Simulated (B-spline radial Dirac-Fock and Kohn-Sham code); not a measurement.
Model: one-electron (LDA, Dirac) transition rates at Dirac-Fock energies. Program: an atomic code on a B-spline grid. Free neutral atoms.

**Question.** Order these holes by natural width, smallest first.
A. Lr M5 (3d5/2)
B. Cs L3 (2p3/2)
C. Tm L2 (2p1/2)
D. Lu M5 (3d5/2)
E. Rn L3 (2p3/2)

**Answer.** D (1.58 eV), B (2.93 eV), C (4.31 eV), A (5.07 eV), E (6.84 eV).

**Question.** Order these holes by natural width, smallest first.
A. Sg L2 (2p1/2)
B. Br M4 (3d3/2)
C. Ca L3 (2p3/2)
D. Ta M5 (3d5/2)
E. Lv L2 (2p1/2)

**Answer.** B (0.0777 eV), C (0.216 eV), D (1.77 eV), A (14.3 eV), E (20.7 eV).

**Question.** Order these holes by fluorescence yield, smallest first.
A. Ti K (1s)
B. U K (1s)
C. Pt M4 (3d3/2)
D. Sn K (1s)
E. Yb M5 (3d5/2)

**Answer.** E (0.0145), C (0.0249), A (0.221), D (0.859), B (0.978).

Values without a named source are computed, but for edge energies of neutral atoms, which are taken from tables.
